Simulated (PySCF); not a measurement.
Delta-SCF ions had no search for a lower state. Excitations are Tamm–Dancoff values on a coarser integration grid. The basis has no diffuse functions, so Rydberg states are missing or too high.

## H3O4S, SMILES `O=S(O)(O)=[OH+]` (O–S–O–H torsion -40°, O–S–O–H torsion -40°) (charge 1, multiplicity 1)

Computed with ωB97X-D3(BJ)/def2-TZVP // PBE0-D3(BJ)/def2-TZVP (PySCF 2.14.0).

```
Quantity                                                                 Result
------------------------------------------------  -----------------------------
HOMO                                                                  -19.00 eV
HOMO–LUMO gap                                                          15.56 eV
LUMO                                                                   -3.44 eV
S1 excitation (TDA)                                                     9.86 eV
S1 oscillator strength                                                    0.011
T1 excitation (TDA)                                                     9.21 eV
S1–T1 gap (TDA)                                                         0.65 eV
vertical ionisation energy (Delta-SCF)                                 19.25 eV
adiabatic ionisation energy (no zero-point term)                       18.22 eV
hole reorganisation energy (four-point)                            222.5 kJ/mol
vertical electron affinity (Delta-SCF)                                  3.38 eV
adiabatic electron affinity (no zero-point term)                        6.29 eV
electron reorganisation energy (four-point)                            6.025 eV
total energy                                                       -19068.99 eV
cost                                              around 5 core-minutes (rough)
```

```xyz
8

O     -0.4951     0.3915     1.4350
S     -0.0526     0.0417     0.1527
O      0.2841     1.1949    -0.7824
O      1.2149    -0.7986     0.0830
O     -1.0180    -0.7765    -0.6936
H     -0.3332     1.9496    -0.7249
H      1.9025    -0.5394     0.7265
H     -1.5026    -1.4633    -0.1962
```
Charge +1, spin multiplicity 1.
